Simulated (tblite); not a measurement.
Species: C5H8BNO2S.
Atom-mapped SMILES: `[CH3:1][S:2](=[O:3])(=[O:4])[B:5]1[CH:6]=[CH:7][CH:8]=[CH:9][NH:10]1` (hydrogens: H11, H12, H13 on C1; H14 on C6; H15 on C7; H16 on C8; H17 on C9; H18 on N10)

Computed with GFN2-xTB (tblite), gas phase: L-BFGS steps from a force-field or distance-geometry start until the largest atomic force falls under 0.01 eV/Å.

Step 60: E = -824.8077 eV
```
atom  x, y, z in Å  |  force x, y, z in eV/Å
C1     -2.7836    0.0339    0.7990   -0.033  -0.015   0.027
S2     -1.8021    0.3538   -0.7134   -0.007  -0.010   0.015
O3     -2.3940   -0.4434   -1.7692    0.005   0.021  -0.018
O4     -1.7920    1.8011   -0.9122   -0.024  -0.019   0.013
B5     -0.0271   -0.0869   -0.3523    0.010   0.030  -0.031
C6      0.6445   -1.3817   -0.0295   -0.005   0.010   0.012
C7      1.9985   -1.3425    0.1939    0.011   0.008  -0.010
C8      2.7243   -0.1372    0.1310    0.007   0.023  -0.014
C9      2.0993    1.0431   -0.1562   -0.003  -0.002   0.005
N10     0.7712    1.0613   -0.3832    0.010   0.018   0.005
H11    -3.7677    0.4749    0.6910    0.047  -0.004  -0.020
H12    -2.8602   -1.0411    0.9082    0.005   0.039   0.033
H13    -2.2526    0.4823    1.6305   -0.040  -0.021  -0.007
H14     0.1523   -2.3407    0.0338   -0.021  -0.012  -0.019
H15     2.5427   -2.2485    0.4215    0.030  -0.006   0.014
H16     3.7879   -0.1446    0.3047    0.008  -0.010   0.016
H17     2.6394    1.9789   -0.2082   -0.007  -0.041   0.002
H18     0.3107    1.9436   -0.6010    0.006  -0.009  -0.023
```

Step 61: E = -824.8082 eV
```
atom  x, y, z in Å  |  force x, y, z in eV/Å
C1     -2.7851    0.0314    0.7997   -0.015  -0.006   0.001
S2     -1.8025    0.3558   -0.7119    0.009  -0.011   0.011
O3     -2.3919   -0.4375   -1.7720   -0.003   0.014  -0.010
O4     -1.7923    1.8036   -0.9069   -0.025  -0.015   0.018
B5     -0.0270   -0.0861   -0.3532    0.010   0.039  -0.013
C6      0.6435   -1.3804   -0.0271   -0.003   0.005  -0.005
C7      1.9978   -1.3431    0.1934    0.016   0.018   0.003
C8      2.7247   -0.1388    0.1294    0.009   0.040  -0.017
C9      2.1010    1.0421   -0.1581   -0.009   0.005   0.007
N10     0.7725    1.0614   -0.3841    0.008   0.022  -0.005
H11    -3.7714    0.4645    0.6863    0.025  -0.002  -0.019
H12    -2.8521   -1.0435    0.9115    0.000   0.030   0.037
H13    -2.2605    0.4880    1.6303   -0.032  -0.022   0.001
H14     0.1502   -2.3384    0.0375   -0.026  -0.026  -0.016
H15     2.5422   -2.2484    0.4225    0.027  -0.016   0.013
H16     3.7882   -0.1461    0.3033    0.012  -0.015   0.015
H17     2.6416    1.9780   -0.2103   -0.012  -0.052   0.003
H18     0.3121    1.9437   -0.6019    0.010  -0.009  -0.022
```

Task: Estimate the geometry and energy of step 62. (The exact step hangs on the optimiser's Hessian estimate; all steps are aligned on step 61, rigid shifts and turns removed.)

Result: E = -824.8091 eV, largest force 0.051 eV/Å
```
atom  x, y, z in Å  |  force x, y, z in eV/Å
C1     -2.7881    0.0247    0.8003    0.000   0.015  -0.022
S2     -1.8018    0.3615   -0.7074    0.021  -0.009   0.000
O3     -2.3845   -0.4236   -1.7775   -0.016   0.009   0.009
O4     -1.7936    1.8106   -0.8921   -0.024  -0.012   0.025
B5     -0.0259   -0.0819   -0.3540    0.008   0.035   0.012
C6      0.6403   -1.3768   -0.0220    0.002  -0.005  -0.020
C7      1.9957   -1.3441    0.1923    0.017   0.020   0.020
C8      2.7260   -0.1420    0.1253    0.009   0.041  -0.022
C9      2.1056    1.0402   -0.1638   -0.015   0.009   0.013
N10     0.7771    1.0628   -0.3889    0.000   0.022  -0.008
H11    -3.7824    0.4337    0.6726    0.006  -0.006  -0.017
H12    -2.8296   -1.0504    0.9211   -0.002   0.029   0.040
H13    -2.2837    0.5039    1.6309   -0.025  -0.036  -0.007
H14     0.1420   -2.3319    0.0492   -0.017  -0.027  -0.019
H15     2.5390   -2.2498    0.4231    0.018  -0.018   0.012
H16     3.7894   -0.1512    0.3002    0.013  -0.019   0.009
H17     2.6482    1.9749   -0.2153   -0.008  -0.050  -0.001
H18     0.3177    1.9456   -0.6056    0.014   0.003  -0.026
```

The energy changes by -0.0009 eV. The first-order estimate −F·Δx gives -0.0012 eV and the mean of the old and new forces, exact on a quadratic surface, -0.0009 eV. The step makes an angle of 82° with the force vector and moves no atom by more than 0.035 Å.

What follows is the cost of the whole relaxation. Hardware: one thread of an Arm Neoverse N1, no GPU, shared host. Cost: 1.1 s of wall time.
